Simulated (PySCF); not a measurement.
NICS in one family of compounds.

NICS = −σ at a ghost point: NICS(0) at the centroid of the ring atoms, NICS(1) 1 Å to either side along the normal of their mean plane, zz for the tensor component along that normal. Level: GIAO PBE0/pcSseg-1 (PySCF, non-relativistic, gas phase) on the GFN2-xTB geometries, one conformer each. Atom numbers follow the mapped SMILES.

Question: Order these rings by mean NICS(1)zz, lowest (most negative) first (ppm).
A. ring C3–C4–N5–S6–C7 in `[CH3:1][NH:2][c:3]1[cH:4][n:5][s:6][c:7]1[CH3:8]`
B. ring C3–C4–C6–S7–C8 in `[CH3:1][NH:2][c:3]1[c:4]([F:5])[cH:6][s:7][c:8]1[CH3:9]`
C. ring C3–C4–C5–S8–C9 in `[CH3:1][NH:2][c:3]1[cH:4][c:5]([O:6][CH3:7])[s:8][c:9]1[CH3:10]`
D. ring C2–S3–C4–C5–C6 in `[CH3:1][c:2]1[s:3][cH:4][cH:5][c:6]1[NH:7][SiH3:8]`

Answer: A (-26.3), D (-23.1), B (-21.8), C (-19.1).

```
         SMILES                                                     ring  NICS(0)  NICS(1)  NICS(1)zz  HOMA  rms pucker (Å)  ring atoms with four or more neighbours
     CNc1cnsc1C  5-membered ring with N and S; formal bonds all aromatic    -12.8    -11.2      -26.3     –            0.00                                        0
Cc1sccc1N[SiH3]        5-membered ring with S; formal bonds all aromatic    -12.8    -10.5      -23.1  0.77            0.00                                        0
  CNc1c(F)csc1C        5-membered ring with S; formal bonds all aromatic    -15.4    -10.4      -21.8  0.77            0.00                                        0
 CNc1cc(OC)sc1C        5-membered ring with S; formal bonds all aromatic    -12.8     -9.5      -19.1  0.71            0.01                                        0
```

NICS(0) gives another order. The isotropic NICS(1) gives the same order. HOMA uses Krygowski's 1993 parameters; it is left out where a ring has a four-coordinate atom, a triple bond, no multiple bond or a kind of bond without parameters. NICS(1) and NICS(1)zz are means over the two faces.

Cost: 4 timed runs behind this (PBE0/pcSseg-1 NMR shielding; inputs of 16 to 21 atoms) needed 26 to 51 s of wall time each, on one thread of Arm Neoverse V1 or Arm Neoverse V2. The machines were shared with other jobs.
